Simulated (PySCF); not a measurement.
ClTl (SMILES [Cl][Tl]), singlet, geometry from GFN2-xTB (such geometries of metal compounds can be far from the true shape) (core potentials on Tl).

Input for PySCF:
```python
from pyscf import gto, scf, dft

mol = gto.Mole()
mol.atom = '''
    Tl   -0.000000   -0.000000   -0.449804
    Cl    0.000000    0.000000    2.143186
'''
mol.basis = 'def2-svp'
mol.ecp = {'Tl': 'def2-svp'}
mol.charge = 0
mol.spin = 0
mol.verbose = 4
mol.build()

mf = dft.RKS(mol)
mf.xc = 'camb3lyp'
mf.kernel()
```

Estimate the dipole moment that PySCF with CAMB3LYP/def2-SVP returns for this input.

4.61 D

What is the computed number of basis functions (CAMB3LYP/def2-SVP)?

44

Give the Mulliken (on the basis functions themselves) charges in atom order at the level CAMB3LYP/def2-SVP.

Tl1 0.42, Cl2 -0.42

Give the total energy at the level CAMB3LYP/def2-SVP.

-632.6181 Eh
